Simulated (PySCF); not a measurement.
HAlBrCl (SMILES [Cl][AlH][Br]), singlet, geometry from GFN2-xTB (such geometries of metal compounds can be far from the true shape).

The PySCF input:
```python
from pyscf import gto, scf, dft
from pyscf.prop import polarizability

mol = gto.Mole()
mol.atom = '''
    Al   -0.728420    0.202279   -0.616344
    H    -1.801975   -0.540919   -1.390913
    Cl   -0.551349    2.206470   -0.730365
    Br    0.589839   -1.131391    0.623417
'''
mol.basis = '6-31g'
mol.charge = 0
mol.spin = 0
mol.verbose = 4
mol.build()

mf = dft.RKS(mol)
mf.xc = 'camb3lyp'
mf.kernel()
alpha = mf.Polarizability().polarizability()[2, 2]
print('alpha_zz =', alpha)
```

**Question.** Predict the dipole moment from PySCF with CAMB3LYP/6-31G, polarisability.

**Answer.** 1.44 D

**Question.** Predict the nuclear repulsion energy from CAMB3LYP/6-31G, polarisability.

**Answer.** 261.7333 Eh

**Question.** Estimate the HOMO-LUMO gap that CAMB3LYP/6-31G, polarisability returns for this input.

**Answer.** 9.07 eV

**Question.** What total energy does CAMB3LYP/6-31G, polarisability give?

**Answer.** -3277.1795 Eh

**Question.** Estimate the HOMO energy that CAMB3LYP/6-31G, polarisability returns for this input.

**Answer.** -10.04 eV
